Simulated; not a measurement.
Species: Fm+. Configuration: [Rn] 5f12 7s1 (the NIST ground configuration). All-electron calculation, scalar-relativistic Kohn-Sham, LDA (Slater exchange, Perdew-Zunger correlation), spin-polarised, spherical densities, point nucleus; open shells are filled with parallel spins first (spin-orbit coupling, left out, can overturn this in heavy ions). Program: a radial shooting solver on a logarithmic mesh with Libxc functionals.

Normalised radial functions P(r) = r R(r), r in bohr:

```
   r/bohr * 5f down (the largest magnitude, 1.02, reaches the edge; | marks zero)
 0.002095                             *
 0.002862                             *
 0.003941                             *
 0.005428                             *
 0.007474                             *
  0.01021                             *
  0.01406                             *
  0.01937                             *
  0.02646                             *
  0.03643                             *
  0.05017                             |*
   0.0691                             |  *
  0.09439                             |     *
     0.13                             |         *
    0.179                             |             *
   0.2446                             |            *
   0.3368                             |   *
   0.4638                  *          |
   0.6387     *                       |
   0.8726  *                          |
    1.202       *                     |
    1.655               *             |
    2.261                     *       |
    3.113                          *  |
    4.288                            *|
    5.905                             *
    8.067                             *
    11.11                             *
```

5f down: eigenvalue -11.425 eV, 1 radial node at r = 0.370 bohr, <r> = 1.12 bohr, 90 % of the charge inside 1.82 bohr.

The calculation behind this needed 0.55 s of wall time on one thread (processor not recorded).
